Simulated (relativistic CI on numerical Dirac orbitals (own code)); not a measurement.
**Energy levels of Am⁴⁷⁺**

Computed by Dirac-Coulomb-Breit CI, separate exchange-only KLI orbitals for each configuration, model QED, unscaled Slater integrals (own radial code, finite nucleus).

Configuration list (outside the closed core [Ar] 3d10): 4s2 4p6 4d10 4f2, 4s2 4p6 4d9 4f3, 4s2 4p5 4d10 4f3, 4s2 4p6 4d10 4f 5s, 4s2 4p6 4d10 4f 5p, 4s2 4p6 4d10 5s2, 4s 4p6 4d10 4f3, 4s2 4p6 4d10 4f 5d, 4s2 4p6 4d9 4f2 5s, 4s2 4p6 4d10 5s 5p, 4s2 4p6 4d10 5p2, 4s2 4p6 4d10 5s 5d, 4s2 4p6 4d9 4f 5s2, 4s2 4p6 4d10 4f 5f, 4s2 4p6 4d9 4f2 5p, 4p6 4d10 4f4. Levels of other configurations are missing.

The lowest level is 4s2 4p6 4d10 4f2 3H_4, with 80 % of that term; Hund's rules for 4s2 4p6 4d10 4f2 give 3H with J = 4, in agreement.

```
No.     Configuration  Term  J   E (eV)    %  Next component (%)  Landé g
  1  4s2 4p6 4d10 4f2    3H  4    0.000   80               18 1G    0.837
  2  4s2 4p6 4d10 4f2    3F  2    4.811   71               26 1D    0.774
  3  4s2 4p6 4d10 4f2    3H  5   17.329  100                        1.026
  4  4s2 4p6 4d10 4f2    3P  0   17.792   76               24 1S         
  5  4s2 4p6 4d10 4f2    1G  4   19.849   44               39 3F    1.058
  6  4s2 4p6 4d10 4f2    3F  3   20.181  100                        1.077
  7  4s2 4p6 4d10 4f2    1I  6   25.682   55               45 3H    1.068
  8  4s2 4p6 4d10 4f2    3P  2   26.722   49               29 1D    1.161
  9  4s2 4p6 4d10 4f2    3P  1   30.312  100                        1.494
 10  4s2 4p6 4d10 4f2    3F  4   38.400   59               38 1G    1.134
 11  4s2 4p6 4d10 4f2    3H  6   38.514   55               45 1I    1.085
 12  4s2 4p6 4d10 4f2    3P  2   45.856   48               45 1D    1.211
 13  4s2 4p6 4d10 4f2    1S  0   59.930   76               24 3P         
 14   4s2 4p6 4d9 4f3   5H°  4  304.168   27              21 3G°    0.921
 15   4s2 4p6 4d9 4f3   5H°  3  304.676   40              25 5G°    0.734
 16   4s2 4p6 4d9 4f3   5G°  2  305.771   74              23 3F°    0.427
 17   4s2 4p6 4d9 4f3   5I°  5  307.126   23              22 3H°    0.939
 18   4s2 4p6 4d9 4f3   3L°  7  309.770   36              21 5L°    0.946
 19   4s2 4p6 4d9 4f3   3K°  6  309.790   23              22 5K°    0.943
 20   4s2 4p6 4d9 4f3   3D°  2  309.865   27              18 5F°    1.154
 21   4s2 4p6 4d9 4f3   5D°  1  311.620   27              23 3P°    1.186
 22   4s2 4p6 4d9 4f3   3G°  4  314.030   25              19 3F°    1.041
 23   4s2 4p6 4d9 4f3   3F°  3  315.822   24              21 3D°    1.104
 24   4s2 4p6 4d9 4f3   5D°  0  317.134   64              33 3P°         
 25   4s2 4p6 4d9 4f3   5H°  5  319.692   41              20 5G°    1.084
 26   4s2 4p6 4d9 4f3   5G°  4  321.861   21              16 3F°    1.150
 27   4s2 4p6 4d9 4f3   5G°  3  321.996   36              17 3F°    1.015
 28   4s2 4p6 4d9 4f3   5I°  6  322.441   36              30 5H°    1.101
 29   4s2 4p6 4d9 4f3   5D°  3  322.655   35              22 5F°    1.265
 30   4s2 4p6 4d9 4f3   3H°  4  322.716   39              23 5G°    0.982
```

Energies count from the lowest computed level; ° marks odd parity.

The mean weight of the leading LS term, summed over parents, in these 30 levels is 50 %, and that of the leading jj configuration (from the same eigenvectors) 93 %, so the LS labels are nominal.

At this charge energies of transitions that change n are usually good to better than 1 %, and those within a shell (Δn = 0) to a few per cent.

LS names give the leading component of a level, which can be under half, so a name can repeat, a term be missing and a line seem to break the LS rules.

Timing: the calculation behind this took 2.6 s on one thread (processor not recorded).
